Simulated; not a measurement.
Lv, 116 electrons, occupied as [Rn] 5f14 6d10 7s2 7p4 (a chosen configuration; the ground configuration is not known).

Method: scalar-relativistic Kohn-Sham, PBE, spin-polarised, spherical densities, finite nucleus; open shells are filled with parallel spins first (spin-orbit coupling, left out, can overturn this in heavy ions); Fermi nuclear charge, rms radius 6.12 fm (estimated from 0.836 A^(1/3) + 0.57 fm); computed with a radial shooting solver on a logarithmic mesh with Libxc functionals.

Energy parts (eV):
total: -1405337.32
kinetic: 1924255.27
electron-nucleus: -3802438.54
Hartree: 492736.15
exchange-correlation: -19890.19

Orbitals (lengths in bohr, moments of r in powers of bohr; <r^-3> diverges for s and p1/2):
\begin{tabular}{lrrrrrr}
orbital & occ. & eigenvalue (eV) & <r^4> & <1/r> & <r> & <r^-3> \\ \hline
1s up & 1 & -211997.0 & 4.917e-08 & 206.4 & 0.009133 & - \\
1s down & 1 & -211996.9 & 4.917e-08 & 206.4 & 0.009133 & - \\
2s up & 1 & -43963.45 & 5.822e-06 & 48.67 & 0.03842 & - \\
2s down & 1 & -43963.44 & 5.822e-06 & 48.67 & 0.03842 & - \\
2p up & 3 & -32115.59 & 7.699e-06 & 32.97 & 0.03966 & 138300 \\
2p down & 3 & -32115.58 & 7.699e-06 & 32.97 & 0.03966 & 138300 \\
3s up & 1 & -11894.84 & 0.0002096 & 17.13 & 0.1009 & - \\
3s down & 1 & -11894.83 & 0.0002096 & 17.13 & 0.1009 & - \\
3p up & 3 & -8750.846 & 0.0003326 & 12.93 & 0.1118 & 36990 \\
3p down & 3 & -8750.835 & 0.0003326 & 12.93 & 0.1118 & 36990 \\
3d up & 5 & -6985.574 & 0.0002726 & 11.54 & 0.1037 & 3062 \\
3d down & 5 & -6985.565 & 0.0002726 & 11.54 & 0.1037 & 3062 \\
4s up & 1 & -3467.784 & 0.003889 & 7.454 & 0.2150 & - \\
4s down & 1 & -3467.771 & 0.003889 & 7.454 & 0.2150 & - \\
4p up & 3 & -2452.390 & 0.006663 & 5.903 & 0.2447 & 10910 \\
4p down & 3 & -2452.376 & 0.006663 & 5.903 & 0.2447 & 10910 \\
4d up & 5 & -1782.015 & 0.008140 & 5.256 & 0.2530 & 856.1 \\
4d down & 5 & -1782.001 & 0.008140 & 5.256 & 0.2530 & 856.1 \\
4f up & 7 & -1178.858 & 0.007225 & 4.881 & 0.2392 & 200.9 \\
4f down & 7 & -1178.844 & 0.007225 & 4.881 & 0.2392 & 200.9 \\
5s up & 1 & -938.7224 & 0.05463 & 3.544 & 0.4216 & - \\
5s down & 1 & -938.6961 & 0.05463 & 3.544 & 0.4216 & - \\
5p up & 3 & -597.6608 & 0.1038 & 2.843 & 0.4928 & 3205 \\
5p down & 3 & -597.6372 & 0.1037 & 2.843 & 0.4928 & 3205 \\
5d up & 5 & -349.9403 & 0.1734 & 2.435 & 0.5529 & 225.1 \\
5d down & 5 & -349.9105 & 0.1734 & 2.435 & 0.5529 & 225.1 \\
6s up & 1 & -190.9283 & 0.8588 & 1.650 & 0.8412 & - \\
6s down & 1 & -190.8597 & 0.8588 & 1.650 & 0.8412 & - \\
5f up & 7 & -125.8007 & 0.3600 & 2.020 & 0.6399 & 40.59 \\
5f down & 7 & -125.7596 & 0.3599 & 2.020 & 0.6399 & 40.60 \\
6p up & 3 & -94.3384 & 2.160 & 1.263 & 1.050 & 707.7 \\
6p down & 3 & -94.2796 & 2.152 & 1.263 & 1.050 & 707.8 \\
6d up & 5 & -26.4338 & 8.145 & 0.9198 & 1.410 & 33.24 \\
6d down & 5 & -26.2054 & 7.846 & 0.9250 & 1.400 & 33.63 \\
7s up & 1 & -21.7532 & 27.81 & 0.6565 & 1.965 & - \\
7s down & 1 & -21.0188 & 26.82 & 0.6643 & 1.947 & - \\
7p up & 3 & -5.6509 & 179.2 & 0.4156 & 3.020 & 65.04 \\
7p down & 1 & -4.5548 & 204.8 & 0.4114 & 3.076 & 64.49 \\
\end{tabular}

The highest occupied level is 7p down at -4.555 eV. The density falls to 0.001 e/bohr^3 at r = 4.90 bohr. Spin moment in Bohr magnetons: 2. The electron density at the nucleus is 5.917e+07 e/bohr^3 (large components only). Summed over all electrons, <r^2> = 96.78 bohr^2, which gives a Langevin (diamagnetic) susceptibility term of -76.6 x 10^-6 cm^3/mol. The spin density at the nucleus is -126.9 e/bohr^3 (1s -4.0, 2s 2.0, 3s 1.2, 4s 0.3, 5s 1.1, 6s 1.3, 7s -128.7).

The run behind this took 0.4 s of wall time on one thread (processor not recorded).
